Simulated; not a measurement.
Program: an electronic-structure code. Geometries: PBE0-D4/def2-TZVP. ΔE: electronic, gas phase. CCSD(T)/CBS adds triple-zeta CCSD(T) − MP2 to the extrapolated MP2 energy (def2 sets, frozen cores). Functionals use def2-TZVPP. B3LYP here is the variant with VWN-RPA as its local correlation; programs differ in this. Each species was taken in one conformer, which may not be the lowest.

Consider the isomerisation: `C[Si@H]1C[C@H]1F` → `C=C(C)[SiH2]F`.

```tsv
level	ΔE (kJ/mol)	difference from CCSD(T)/CBS
r2SCAN-D4	-215.6	22.4
B3LYP-D4	-234.1	3.9
ωB97X-V	-216.6	21.4
B2PLYP	-237.4	0.6
PBE	-199.0	39.0
r2SCAN	-215.3	22.7
PBE0	-205.5	32.5
B3LYP	-232.1	5.9
HF/def2-TZVPP	-269.4	-31.4
MP2/def2-TZVPP	-239.0	-1.0
CCSD/def2-TZVPP	-240.1	-2.1
CCSD(T)/def2-TZVPP	-237.1	0.9
HF/def2-QZVPP	-271.1	-33.1
MP2/def2-QZVPP	-240.2	-2.2
SCS-MP2/def2-QZVPP	-247.6	-9.6
MP2/CBS(def2)	-240.0	-2.0
CCSD(T)/CBS	-238.0	0
```

Largest T1 diagnostic among the species: 0.011.

In def2-TZVPP, CCSD(T) changes the Hartree–Fock value by +32.3 kJ/mol (the triples alone add +3.0 kJ/mol) and MP2 changes it by +30.4 kJ/mol. From PBE to PBE0 (25 % exact exchange), in def2-TZVPP and without D4, ΔE moves by −6.5 kJ/mol.

CCSD(T)/CBS has its own doubt, a few kJ/mol and more with outer-core shells, so smaller differences from it don't rank the levels.

Wall times of runs on species here (12 atoms): PBE0-D4/def2-TZVPP single point (2 runs), 2.2 to 2.5 s each; r2SCAN-D4/def2-TZVPP single point (2 runs), 3.9 to 4.1 s each; MP2/def2-QZVPP single point (2 runs), 18 to 21 s each; CCSD(T)/def2-TZVPP single point (2 runs), 2.1 to 2.5 min each. They ran on 4 threads of Arm Neoverse V2. The hosts were shared, so the times are rough. The program was a development build.
